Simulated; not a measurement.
Values are calculated unless marked as measured or tabulated.
I XII, 42 electrons, occupied as [Kr] 4d6. Level of theory: Dirac Kohn-Sham, BLYP, spin-unpolarised, spherical densities, point nucleus; open shells are shared between the two j in proportion to 2j + 1 (a radial shooting solver on a logarithmic mesh with Libxc functionals).

Spin-orbit splittings of the eigenvalues, e(l+1/2) - e(l-1/2), with zeta = 2 splitting/(2l+1) and mean radii in bohr:

shell  occ.  splitting (eV)  zeta (eV)  <r> j=l-1/2  <r> j=l+1/2
2p        6           299.0      199.3      0.09844       0.1041
3p        6           56.52      37.68       0.3034       0.3148
3d       10           11.92      4.770       0.2854       0.2890
4p        6           12.18      8.119       0.7398       0.7630
4d        6           2.163     0.8650       0.8202       0.8276
5p        0           3.331      2.220        1.540        1.575

Time and hardware: the run behind this took 0.13 s on one thread (processor not recorded).
